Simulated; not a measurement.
Isoelectronic series with 55 electrons, all held in the configuration [Xe] 6s1, which need not be the ground one along the series. All-electron calculation, Dirac Kohn-Sham, PBE, spin-unpolarised, spherical densities, finite nucleus; Fermi nuclear charge, rms radius of each element as measured or else 0.836 A^(1/3) + 0.57 fm. Program: a radial shooting solver on a logarithmic mesh with Libxc functionals. Total energies (hartree) and orbital eigenvalues (eV):

[
 {"ion": "Cs", "E (hartree)": "-7789.9785", "6s1/2": "-2.0860", "5p3/2": "-13.0130", "5p1/2": "-14.6421", "5s1/2": "-26.6951"},
 {"ion": "Nd5+", "E (hartree)": "-9622.9329", "6s1/2": "-42.9309", "5p3/2": "-83.3009", "5p1/2": "-87.8317", "5s1/2": "-107.1664"},
 {"ion": "Tb10+", "E (hartree)": "-11681.9386", "6s1/2": "-110.2881", "5p3/2": "-188.1840", "5p1/2": "-197.4329", "5s1/2": "-224.1695"},
 {"ion": "Yb15+", "E (hartree)": "-13975.2721", "6s1/2": "-200.8175", "5p3/2": "-323.7723", "5p1/2": "-340.1459", "5s1/2": "-374.4692"},
 {"ion": "Re20+", "E (hartree)": "-16513.6206", "6s1/2": "-313.9234", "5p3/2": "-489.0158", "5p1/2": "-515.6708", "5s1/2": "-557.8395"},
 {"ion": "Hg25+", "E (hartree)": "-19309.7987", "6s1/2": "-449.7177", "5p3/2": "-683.5502", "5p1/2": "-724.5758", "5s1/2": "-774.9022"},
 {"ion": "At30+", "E (hartree)": "-22379.6323", "6s1/2": "-608.6870", "5p3/2": "-907.3023", "5p1/2": "-967.9514", "5s1/2": "-1026.797"},
 {"ion": "Th35+", "E (hartree)": "-25741.8365", "6s1/2": "-791.5884", "5p3/2": "-1160.359", "5p1/2": "-1247.345", "5s1/2": "-1315.078"},
 {"ion": "Am40+", "E (hartree)": "-29421.0258", "6s1/2": "-999.4744", "5p3/2": "-1442.899", "5p1/2": "-1564.800", "5s1/2": "-1641.822"},
 {"ion": "Fm45+", "E (hartree)": "-33448.1347", "6s1/2": "-1233.713", "5p3/2": "-1755.170", "5p1/2": "-1922.974", "5s1/2": "-2009.683"},
 {"ion": "Db50+", "E (hartree)": "-37859.9335", "6s1/2": "-1495.973", "5p3/2": "-2097.474", "5p1/2": "-2325.317", "5s1/2": "-2421.877"},
 {"ion": "Ds55+", "E (hartree)": "-42706.0755", "6s1/2": "-1788.410", "5p3/2": "-2470.139", "5p1/2": "-2776.386", "5s1/2": "-2882.567"},
 {"ion": "Mc60+", "E (hartree)": "-48053.3997", "6s1/2": "-2113.786", "5p3/2": "-2873.512", "5p1/2": "-3282.340", "5s1/2": "-3397.125"}
]

Timing: 13 timed runs behind this took 0.11 to 0.13 s of wall time each (median 0.11 s), on one thread (processor not recorded).
